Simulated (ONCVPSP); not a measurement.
## scandium (Sc) ONCV: all-electron and pseudo phase curves

- Element: scandium
- Generator: ONCVPSP 4.0.1
- Type: optimised norm-conserving Vanderbilt (ONCV)
- Functional: PBE
- Relativity: scalar-relativistic
- Frozen core: [Ne]
- Valence charge: 11
- Reference configuration: 3s2 3p6 3d1 4s1 4p1
- Partial waves: 3s+4s: rc 1.45 bohr, ncon 4, nbas 8, qcut 7.1 1/bohr, 3 projectors, debl 0.4 Ha; 3p+4p: rc 1.95 bohr, ncon 4, nbas 8, qcut 8.2 1/bohr, 2 projectors; 3d: rc 2.15 bohr, ncon 3, nbas 7, qcut 7.1 1/bohr, 2 projectors, debl 1.3 Ha
- Local potential: polynomial inside 1.25 bohr (lpopt 5, dvloc0 4 Ha)
- Core correction: Teter function, fcfact 7.7, rcfact 1.05

The phase is arctan(r·R′/R) of the radial function R(r), unwrapped; energies in Ha, scanned from -4 to 5 Ha. A pole is an energy at which the radial function vanishes at the test radius. The pseudo phase is shifted by a multiple of π to meet the all-electron one at the reference energy, and phase errors are pseudo minus all-electron; the curves can meet again beyond the range given. Levels narrower than the energy grid can be missing from the lists of poles.

**Question.** For each channel, where are the poles, and over which energies does the pseudopotential scatter like the atom?

**Answer.**

| channel | radius (bohr) | reference energy (Ha) | poles, all-electron | poles, pseudo | unbroken range about the reference energy with phases within 0.05 rad | phase error 1 Ha above the reference energy (rad) |
| --- | --- | --- | --- | --- | --- | --- |
| s | 1.47 | -0.18 | -0.96 | -0.96 | the whole range | +0.000 |
| p | 1.98 | -0.07 | -1.01, 4.23 | -1.01, 4.22 | the whole range | -0.000 |
| d | 2.18 | -0.16 | 0.18, 3.67 | 0.18, 3.80 | below 4.8 | +0.000 |

Phases in the d channel:

| E (Ha) | all-electron | pseudo |
| --- | --- | --- |
| -3.98 | 1.375 | 1.375 |
| -3.50 | 1.359 | 1.359 |
| -3.02 | 1.339 | 1.339 |
| -2.54 | 1.311 | 1.311 |
| -2.06 | 1.271 | 1.271 |
| -1.58 | 1.206 | 1.207 |
| -1.10 | 1.076 | 1.076 |
| -0.62 | 0.618 | 0.619 |
| -0.14 | -1.154 | -1.154 |
| 0.34 | -1.681 | -1.681 |
| 0.82 | -2.013 | -2.013 |
| 1.30 | -2.936 | -2.936 |
| 1.78 | -4.133 | -4.130 |
| 2.26 | -4.454 | -4.450 |
| 2.74 | -4.583 | -4.577 |
| 3.22 | -4.659 | -4.650 |
| 3.70 | -4.716 | -4.703 |
| 4.18 | -4.771 | -4.748 |
| 4.66 | -4.836 | -4.793 |

Cost: the ONCVPSP run behind this took 7.6 s (wall time) on one thread (processor not recorded).
